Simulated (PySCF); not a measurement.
PySCF input (CCSD(T)/cc-pVDZ) for bent triplet SiO2, an excited state (the ground state is the linear singlet). The stability check in this run flagged the UHF reference as unstable, so the energies may not rest on the lowest UHF solution:

```python
from pyscf import gto, scf, mp, cc as ccmod

mol = gto.M(
    atom='''
    O    -1.30085969    0.30750710   -0.33363976
    Si   -0.01204795   -0.25359528    0.39826445
    O     1.32194361    0.13628463   -0.36332304
    ''',
    basis='cc-pvdz',
    charge=0,
    spin=2,
    verbose=4,
)

mf = scf.UHF(mol)
mf.conv_tol = 1e-10
mf.max_cycle = 100
mf.kernel()
mo, _, stable, _ = mf.stability(return_status=True)
if not stable:
    mf.kernel(mf.make_rdm1(mo, mf.mo_occ))
mp2 = mp.MP2(mf, frozen=7).run()
cc = ccmod.CCSD(mf, frozen=7)
cc.max_cycle = 100
cc.kernel()
et = cc.ccsd_t()
print(f'E(CCSD(T)) = {cc.e_tot + et:.9f}')
```

Output:

```
PySCF version 2.14.0

[INPUT] verbose = 4
[INPUT] num. atoms = 3
[INPUT] num. electrons = 30
[INPUT] charge = 0
[INPUT] spin (= nelec alpha-beta = 2S) = 2
[INPUT] symmetry False subgroup None
[INPUT] Mole.unit = angstrom
[INPUT] Symbol           X                Y                Z      unit          X                Y                Z       unit  Magmom
[INPUT]  1 O     -1.300859690000   0.307507100000  -0.333639760000 AA   -2.458268540587   0.581104200359  -0.630487770666 Bohr   0.0
[INPUT]  2 Si    -0.012047950000  -0.253595280000   0.398264450000 AA   -0.022767325862  -0.479225625682   0.752610735651 Bohr   0.0
[INPUT]  3 O      1.321943610000   0.136284630000  -0.363323040000 AA    2.498111375019   0.257540625688  -0.686581040344 Bohr   0.0

nuclear repulsion = 87.6802978652628
number of shells = 15
number of NR pGTOs = 93
number of NR cGTOs = 46
basis = cc-pvdz
ecp = {}

******** <class 'pyscf.scf.uhf.UHF'> ********
method = UHF
initial guess = minao
damping factor = 0
level_shift factor = 0
DIIS = <class 'pyscf.scf.diis.CDIIS'>
diis_start_cycle = 1
diis_space = 8
diis_damp = 0
SCF conv_tol = 1e-10
SCF conv_tol_grad = None
SCF max_cycles = 100
direct_scf = True
direct_scf_tol = 1e-13
number electrons alpha = 16  beta = 14
Set gradient conv threshold to 1e-05
init E= -438.473554748665
  alpha nocc = 16  HOMO = -0.211169576035604  LUMO = 0.0198913583373459
  beta  nocc = 14  HOMO = -0.469457132063519  LUMO = -0.448897025596124

WARN: HOMO -0.211169576035604 >= LUMO -0.448897025596124

cycle= 1 E= -438.439292092831  delta_E= 0.0343  |g|= 0.436  |ddm|= 1.36
  alpha nocc = 16  HOMO = -0.425667871083542  LUMO = 0.0662829532639875
  beta  nocc = 14  HOMO = -0.328520774526074  LUMO = -0.0655136693354916
  HOMO = -0.328520774526  LUMO = -0.0655136693355  gap/eV = 7.15679
cycle= 2 E= -438.518443864548  delta_E= -0.0792  |g|= 0.313  |ddm|= 0.631
  alpha nocc = 16  HOMO = -0.437787966264313  LUMO = 0.0840205193470762
  beta  nocc = 14  HOMO = -0.378661494187596  LUMO = -0.0588339523727921
  HOMO = -0.378661494188  LUMO = -0.0588339523728  gap/eV = 8.70295
cycle= 3 E= -438.561148270851  delta_E= -0.0427  |g|= 0.0621  |ddm|= 0.201
  alpha nocc = 16  HOMO = -0.435914198957057  LUMO = 0.0959005670474475
  beta  nocc = 14  HOMO = -0.364667949433719  LUMO = -0.0262061302215972
  HOMO = -0.364667949434  LUMO = -0.0262061302216  gap/eV = 9.21002
cycle= 4 E= -438.568827925121  delta_E= -0.00768  |g|= 0.033  |ddm|= 0.118
  alpha nocc = 16  HOMO = -0.438804686092214  LUMO = 0.0929852081675668
  beta  nocc = 14  HOMO = -0.362614751429067  LUMO = -0.0186951342187061
  HOMO = -0.362614751429  LUMO = -0.0186951342187  gap/eV = 9.35853
cycle= 5 E= -438.572735723093  delta_E= -0.00391  |g|= 0.0266  |ddm|= 0.0777
[...]
  beta  nocc = 14  HOMO = -0.387082779508166  LUMO = 0.00679027448639946
  HOMO = -0.387026062226  LUMO = 0.0067902744864  gap/eV = 10.71629
Extra cycle  E= -438.596097154562  delta_E= -9.55e-12  |g|= 1.79e-06  |ddm|= 3.06e-06
converged SCF energy = -438.596097154562  <S^2> = 2.0279176  2S+1 = 3.0185544

******** <class 'pyscf.mp.ump2.UMP2'> ********
nocc = (np.int64(9), np.int64(7)), nmo = (39, 39)
frozen orbitals 7
E(UMP2) = -438.96481110392  E_corr = -0.368713949358029
E(SCS-UMP2) = -438.954773156444  E_corr = -0.358676001881535
E_corr(same-spin) = -0.0966700815554995
E_corr(oppo-spin) = -0.272043867802529

******** <class 'pyscf.cc.uccsd.UCCSD'> ********
CC2 = 0
CCSD nocc = (np.int64(9), np.int64(7)), nmo = (39, 39)
frozen orbitals 7
max_cycle = 100
direct = 0
conv_tol = 1e-07
conv_tol_normt = 1e-06
diis_space = 6
diis_start_cycle = 0
diis_start_energy_diff = 1e+09
Init t2, MP2 energy = -0.368713951572941
Init E_corr(UCCSD) = -0.368713951577903
cycle = 1  E_corr(UCCSD) = -0.383454141827278  dE = -0.0147401902  norm(t1,t2) = 0.133391
cycle = 2  E_corr(UCCSD) = -0.398668683201796  dE = -0.0152145414  norm(t1,t2) = 0.058229
cycle = 3  E_corr(UCCSD) = -0.400434565272815  dE = -0.00176588207  norm(t1,t2) = 0.0563581
cycle = 4  E_corr(UCCSD) = -0.414952888948186  dE = -0.0145183237  norm(t1,t2) = 0.0476196
cycle = 5  E_corr(UCCSD) = -0.416373086851923  dE = -0.0014201979  norm(t1,t2) = 0.0228509
cycle = 6  E_corr(UCCSD) = -0.417743854926076  dE = -0.00137076807  norm(t1,t2) = 0.0101241
cycle = 7  E_corr(UCCSD) = -0.418358803522892  dE = -0.000614948597  norm(t1,t2) = 0.00350336
cycle = 8  E_corr(UCCSD) = -0.418093606836021  dE = 0.000265196687  norm(t1,t2) = 0.00175079
cycle = 9  E_corr(UCCSD) = -0.418251287075973  dE = -0.00015768024  norm(t1,t2) = 0.00110815
cycle = 10  E_corr(UCCSD) = -0.418171493102732  dE = 7.97939732e-05  norm(t1,t2) = 0.000716089
cycle = 11  E_corr(UCCSD) = -0.418188465084956  dE = -1.69719822e-05  norm(t1,t2) = 0.000463215
cycle = 12  E_corr(UCCSD) = -0.41819902094012  dE = -1.05558552e-05  norm(t1,t2) = 0.000292983
cycle = 13  E_corr(UCCSD) = -0.418212948304907  dE = -1.39273648e-05  norm(t1,t2) = 0.000169817
cycle = 14  E_corr(UCCSD) = -0.418216131262975  dE = -3.18295807e-06  norm(t1,t2) = 9.44406e-05
cycle = 15  E_corr(UCCSD) = -0.418216395619009  dE = -2.64356034e-07  norm(t1,t2) = 4.224e-05
cycle = 16  E_corr(UCCSD) = -0.41821740969788  dE = -1.01407887e-06  norm(t1,t2) = 2.1231e-05
cycle = 17  E_corr(UCCSD) = -0.418217348977434  dE = 6.07204454e-08  norm(t1,t2) = 1.22962e-05
cycle = 18  E_corr(UCCSD) = -0.418217397780257  dE = -4.88028224e-08  norm(t1,t2) = 6.29179e-06
cycle = 19  E_corr(UCCSD) = -0.41821713631447  dE = 2.61465787e-07  norm(t1,t2) = 3.58454e-06
cycle = 20  E_corr(UCCSD) = -0.418217018229635  dE = 1.18084835e-07  norm(t1,t2) = 1.60446e-06
cycle = 21  E_corr(UCCSD) = -0.418216944360975  dE = 7.38686602e-08  norm(t1,t2) = 1.0078e-06
cycle = 22  E_corr(UCCSD) = -0.418216844708668  dE = 9.96523063e-08  norm(t1,t2) = 8.52964e-07
UCCSD converged
E(UCCSD) = -439.0143139992709  E_corr = -0.4182168447086683
UCCSD(T) correction = -0.0153844989627134
E(CCSD(T)) = -439.029698498
```
